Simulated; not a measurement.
Program: an electronic-structure code. Geometries: PBE0-D4/def2-TZVP. ΔE: electronic, gas phase. CCSD(T)/CBS adds triple-zeta CCSD(T) − MP2 to the extrapolated MP2 energy (def2 sets, frozen cores). This one scheme is used for every species. DFT in def2-TZVPP. B3LYP here is the variant with VWN-RPA as its local correlation; programs differ in this. For Br outer-core shells are correlated without core-valence functions, which leaves a few kJ/mol of doubt a bond. Scalar relativity is left out up to krypton. One conformer a species, not always the lowest.

Reaction (substitution at a C–Br bond): `OBCBr` + NH₃ → `NCBO` + HBr

```json
{"level": "PBE-D4", "ΔE (kJ/mol)": "17.6", "difference from CCSD(T)/CBS": "-5.3"}
{"level": "ωB97X-V", "ΔE (kJ/mol)": "15.4", "difference from CCSD(T)/CBS": "-7.5"}
{"level": "ωB97M-V", "ΔE (kJ/mol)": "17.1", "difference from CCSD(T)/CBS": "-5.8"}
{"level": "B2PLYP", "ΔE (kJ/mol)": "21.7", "difference from CCSD(T)/CBS": "-1.2"}
{"level": "PBE", "ΔE (kJ/mol)": "17.2", "difference from CCSD(T)/CBS": "-5.7"}
{"level": "r2SCAN", "ΔE (kJ/mol)": "19.9", "difference from CCSD(T)/CBS": "-3.0"}
{"level": "PBE0", "ΔE (kJ/mol)": "16.6", "difference from CCSD(T)/CBS": "-6.3"}
{"level": "B3LYP", "ΔE (kJ/mol)": "19.7", "difference from CCSD(T)/CBS": "-3.2"}
{"level": "HF/def2-TZVPP", "ΔE (kJ/mol)": "24.5", "difference from CCSD(T)/CBS": "1.6"}
{"level": "MP2/def2-TZVPP", "ΔE (kJ/mol)": "25.1", "difference from CCSD(T)/CBS": "2.2"}
{"level": "SCS-MP2/def2-TZVPP", "ΔE (kJ/mol)": "24.9", "difference from CCSD(T)/CBS": "2.0"}
{"level": "CCSD/def2-TZVPP", "ΔE (kJ/mol)": "20.5", "difference from CCSD(T)/CBS": "-2.4"}
{"level": "CCSD(T)/def2-TZVPP", "ΔE (kJ/mol)": "21.0", "difference from CCSD(T)/CBS": "-1.9"}
{"level": "HF/def2-QZVPP", "ΔE (kJ/mol)": "24.5", "difference from CCSD(T)/CBS": "1.6"}
{"level": "MP2/def2-QZVPP", "ΔE (kJ/mol)": "26.2", "difference from CCSD(T)/CBS": "3.3"}
{"level": "HF/CBS(def2)", "ΔE (kJ/mol)": "24.5", "difference from CCSD(T)/CBS": "1.6"}
{"level": "CCSD(T)/CBS", "ΔE (kJ/mol)": "22.9", "difference from CCSD(T)/CBS": "0"}
```

Largest T1 diagnostic among the species: 0.012.

CCSD(T)/CBS has its own doubt, a few kJ/mol and more with outer-core shells, so smaller differences from it don't rank the levels.

Wall-clock times of runs on species here (2 to 10 atoms): B97M-V/def2-TZVPP single point (3 runs), 1.2 to 8.5 s each on 2 threads; PBE-D4/def2-TZVPP single point (4 runs), 0.55 to 2.2 s each on 2 threads; wB97X-V/def2-TZVPP single point (4 runs), 1.1 to 7.5 s each on 2 threads; wB97M-V/def2-TZVPP single point (4 runs), 1.5 to 10 s each on 2 threads; CCSD(T)/def2-QZVPP single point (3 runs), 6.5 to 15 s each on 2 threads, plus one NVIDIA H100 GPU for one of the runs; MP2/def2-QZVPP single point, 18 s on 2 threads. The processor was AMD EPYC 7R13. The hosts and some GPUs were shared, so the times are rough. The program was a development build.
